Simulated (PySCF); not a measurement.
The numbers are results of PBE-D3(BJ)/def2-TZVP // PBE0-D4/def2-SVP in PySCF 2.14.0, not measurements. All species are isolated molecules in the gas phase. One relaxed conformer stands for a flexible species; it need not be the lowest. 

Reference species: [In(H)3(CH3CN)] (neutral, multiplicity 1).

```json
{
 "HOMO–LUMO gap": "4.52 eV",
 "HOMO": "-5.97 eV"
}
```

Changed species: [In(H)3(H2S)] (adduct with H2S; the reference has adduct with CH3CN).

Q: Predict the effect on the HOMO–LUMO gap and HOMO.

A: the HOMO–LUMO gap goes up by 0.45 eV, to 4.97 eV; the HOMO decreases by 0.47 eV, to -6.44 eV.
